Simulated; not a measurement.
Hs3+, configuration [Rn] 5f14 6d4 7s1.

Method: Dirac Kohn-Sham, PBEsol, spin-unpolarised, spherical densities, point nucleus; open shells fill j = l - 1/2 first; computed with a radial shooting solver on a logarithmic mesh with Libxc functionals.

Energy parts (hartree):
total: -42953.0981
kinetic: 59986.6901
electron-nucleus: -117668.6683
Hartree: 15372.6321
exchange-correlation: -643.7519

Orbitals (lengths in bohr, moments of r in powers of bohr; <r^-3> diverges for s and p1/2):
orbital  occ.  eigenvalue (hartree)  <r^-3>
1s1/2       2             -6411.773       -
2s1/2       2             -1280.783       -
2p1/2       2             -1239.403       -
2p3/2       4             -913.7172   64310
3s1/2       2             -340.0073       -
3p1/2       2             -321.6024       -
3p3/2       4             -243.4766   17170
3d3/2       4             -217.0405    3103
3d5/2       6             -203.1485    2132
4s1/2       2             -95.65049       -
4p1/2       2             -87.07345       -
4p3/2       4             -65.14521    4939
4d3/2       4             -52.44074   867.1
4d5/2       6             -48.78305   575.2
4f5/2       6             -32.06562   154.4
4f7/2       8             -31.00660   140.9
5s1/2       2             -24.55885       -
5p1/2       2             -20.87797       -
5p3/2       4             -14.78842    1362
5d3/2       4              -9.61341   212.3
5d5/2       6              -8.73955   137.6
5f5/2       6              -2.77371   25.08
5f7/2       8              -2.60848   22.35
6s1/2       2              -4.98002       -
6p1/2       2              -3.75352       -
6p3/2       4              -2.61293   238.1
6d3/2       4              -1.28405   22.71
6d5/2       0              -1.19337   14.07
7s1/2       1              -1.21984       -

The highest occupied level is 7s1/2 at -33.193 eV. The density falls to 0.001 e/bohr^3 at r = 3.74 bohr. Summed over all electrons, <r^2> = 54.54 bohr^2, which gives a Langevin (diamagnetic) susceptibility term of -43.2 x 10^-6 cm^3/mol.

The run behind this needed 0.23 s of wall time on one thread of Arm Neoverse V2. The host was shared, so the time is rough.
